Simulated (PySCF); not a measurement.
The aim was a calculation of C2H5O (SMILES [CH2]CO), doublet, at a GFN2-xTB geometry with CCSD/3-21G (PySCF).

Input for PySCF:
```python
from pyscf import gto, scf, cc

mol = gto.Mole()
mol.atom = '''
C     1.23502532    0.24455616
C    -0.02845231   -0.48036327    0.20825019
O    -1.17010918    0.18511102   -0.27092783
H     1.25698436    1.18291950   -0.49910586
H     2.15143949   -0.18706696    0.36554836
H    -0.01490920   -1.44991849   -0.31657984
H    -0.16026187   -0.72702926    1.28348887
H    -1.11181731    1.11504965   -0.02572778
'''
mol.basis = '3-21g'
mol.spin = 1
mol.verbose = 4
mol.build()

mf = scf.UHF(mol)
mf.kernel()

mycc = cc.CCSD(mf)
mycc.kernel()
print('E(CCSD) = %.10f' % mycc.e_tot)
```

The log (banner, timings and long lists left out):

```
Traceback (most recent call last):
  File "input.py", line 17, in <module>
  File "site-packages/pyscf/gto/mole.py", line 2558, in build
  File "site-packages/pyscf/gto/mole.py", line 392, in format_atom
  File "site-packages/pyscf/gto/mole.py", line 4028, in from_zmatrix
ValueError: Zmatrix format error at L1 C    -0.02845231   -0.48036327    0.20825019
```

**Question.** Find the mistake and give the fix.

**Answer.** The z coordinate of atom 1 was lost. The program stops before any SCF cycle: `ValueError: Zmatrix format error at L1 C    -0.02845231   -0.48036327    0.20825019`. Mend: give three coordinates.
```diff
 mol.atom = '''
-C     1.23502532    0.24455616
+    C     1.23502532    0.24455616    0.01838295
```
The mended run converges to -152.89861 Eh.
